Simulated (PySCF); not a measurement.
A PySCF script (with the pyscf-properties extension) for the NMR shieldings of SMILES [C@H]12[C@]([As](B)C)(C1)C2, C$_{5}$H$_{10}$AsB, on a GFN2-xTB geometry:

```python
import basis_set_exchange as bse
import numpy as np
from pyscf import gto, dft
from pyscf.prop import nmr

atoms = """
B     1.382452    1.771694    0.745001
As    0.955738    0.762312   -0.902755
C     2.174971   -0.794498   -0.657955
C    -0.668600   -0.122690   -0.321392
C    -1.924785   -0.511972   -1.056529
C    -1.995476    0.346420    0.158903
C    -1.175848   -0.535461    1.036372
H     0.556567    2.364253    1.327366
H     2.492992    1.907913    1.092343
H     1.955817   -1.562832   -1.398613
H     3.207740   -0.474163   -0.786587
H     2.058882   -1.224480    0.335354
H    -2.104360   -0.041432   -2.017715
H    -2.283192   -1.535176   -0.995702
H    -2.434228    1.307267    0.329609
H    -0.705953   -0.085572    1.905652
H    -1.499713   -1.559552    1.196738
"""
names = dict.fromkeys(["B", "As", "C", "H"], "pcSseg-1")
basis = {el: gto.basis.parse(bse.get_basis(n, elements=[el], fmt="nwchem")) for el, n in names.items()}
mol = gto.M(atom=atoms, basis=basis, charge=0, verbose=0)
mf = dft.RKS(mol, xc="PBE0")
mf.grids.level = 2
mf.grids.alignment = dft.numint.BLKSIZE   # the property module wants whole blocks of grid points
mf.conv_tol = 1e-9
mf.kernel()

calc = nmr.RKS(mf)   # GIAO
C = mf.mo_coeff
Co = C[:, mf.mo_occ > 0]
resp = mf.gen_response(singlet=True, hermi=2)
def vind(x):   # induced exchange potential for any number of trial vectors
    d = np.einsum("pi,xij,qj->xpq", C, 2 * x.reshape(-1, C.shape[1], Co.shape[1]), Co, optimize=True)
    return np.einsum("xpq,pi,qj->xij", resp(d - d.transpose(0, 2, 1)), C, Co, optimize=True).ravel()
mo1, _ = nmr.rhf.solve_mo1(calc, with_cphf=vind)
sigma = calc.kernel(mo1)
for i, s in enumerate(sigma):   # ppm
    print("%2d %-2s %9.2f" % (i, mol.atom_pure_symbol(i), np.trace(s) / 3))
```

Question: What does it print?

Answer: 
```
 0 B      -7.75
 1 As   1402.09
 2 C     177.50
 3 C     172.63
 4 C     147.94
 5 C     179.66
 6 C     144.17
 7 H      21.85
 8 H      21.78
 9 H      30.25
10 H      30.23
11 H      29.70
12 H      30.30
13 H      31.18
14 H      29.37
15 H      30.76
16 H      31.09
```

These numbers come from an equivalent density-fitted implementation of the same equations, which agrees with the script to about 0.01 ppm for H and up to a few tenths of a ppm for heavy atoms, so last digits may differ.

Relativistic effects, spin–orbit coupling among them, are left out; they matter for As and for the light atoms bonded to it.

Size and cost of the density-fitted run: 193 basis functions, 84 s wall time on 1 thread of an Arm Neoverse N1, shared host; peak memory 0.9 GiB.
